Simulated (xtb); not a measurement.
C2HF3O2, triplet, geometry from GFN2-xTB (a higher spin typed on purpose: for a closed-shell molecule this is an excited state).

Here is a job for xtb.
```
$ xtb mol.xyz --gfn 2 --uhf 2 --alpb dmso --json

# file mol.xyz
8

O      1.65790534    -0.88270612    -0.07220064
C      0.98936800     0.25369855    -0.36291891
O      1.22640711     1.42611907     0.05638304
C     -0.59071777    -0.06640763    -0.02476285
F     -0.78362860    -0.22649549     1.28232619
F     -1.35925859     0.90600159    -0.46203374
F     -0.91655170    -1.18974048    -0.63825805
H      2.06854888    -0.87893974     0.81432182
```

Question: What does this run give for the total energy, partial charges in atom order?

Answer: 
```json
{
  "total_energy": "-26.9615 Eh",
  "partial_charges_in_atom_order": "O1 -0.38, C2 0.21, O3 -0.33, C4 0.50, F5 -0.15, F6 -0.14, F7 -0.13, H8 0.41"
}
```
